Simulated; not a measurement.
The numbers below are computed, except where a source is named.
Problem. Isoelectronic series with 48 electrons, each ion in its NIST ground configuration. Code: a radial shooting solver on a logarithmic mesh with Libxc functionals. Model: non-relativistic Kohn-Sham, PBE, spin-unpolarised, spherical densities, point nucleus. Total energies (hartree) and orbital eigenvalues (eV) (* marks an orbital that is empty in some or all of the ions):

ion,configuration,E (hartree),5p*,5s*,4d
Pr11+,[Kr] 4d10 5s2,-8891.8420,-165.4869,-184.7887,-296.1459
Ho19+,[Kr] 4d10 4f2,-11938.8895,-369.5579,-398.4840,-621.5973
Re27+,[Kr] 4d10 4f2,-15452.2003,-652.6697,-691.6621,-1076.554
Bi35+,[Kr] 4d10 4f2,-19430.4386,-1007.207,-1056.252,-1642.843
Es51+,[Kr] 4d10 4f2,-28780.4910,-1928.035,-1997.206,-3105.807

Estimate the row of Pa43+ ([Kr] 4d10 4f2).

Solution. E (hartree) -23873.2649; 5p* -1432.451; 5s* -1491.554; 4d -2319.432.

Cost: 6 timed runs behind this took 0.08 to 2.7 s of wall time each (median 0.09 s), on one thread of Arm Neoverse V2. The hosts were shared, so the times are rough.
